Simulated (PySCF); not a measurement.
The numbers are results of PBE-D3(BJ)/def2-TZVP // B3LYP-D3(BJ)/def2-TZVP (PySCF 2.14.0), not measurements. All species are isolated molecules in the gas phase. One relaxed conformer stands for a flexible species; it need not be the lowest. Excitations are Tamm–Dancoff values on a coarser integration grid. The basis has no diffuse functions, so Rydberg states are missing or too high.

Reference species (SMILES): `C=BCN` (neutral, multiplicity 1).

The S1 excitation (TDA) comes out as 3.63 eV. The HOMO–LUMO gap comes out as 3.58 eV and the S1–T1 gap (TDA) is 0.45 eV. The S1 oscillator strength is 0.000.

Changed species: `C(C)N=B`.

Task: What does the change do to the S1 excitation (TDA), HOMO–LUMO gap, S1–T1 gap (TDA) and S1 oscillator strength?

Result: the S1 excitation (TDA) rises by 2.71 eV, to 6.34 eV; the HOMO–LUMO gap increases by 2.73 eV, to 6.31 eV; the S1–T1 gap (TDA) rises by 0.49 eV, to 0.94 eV; the S1 oscillator strength hardly moves.
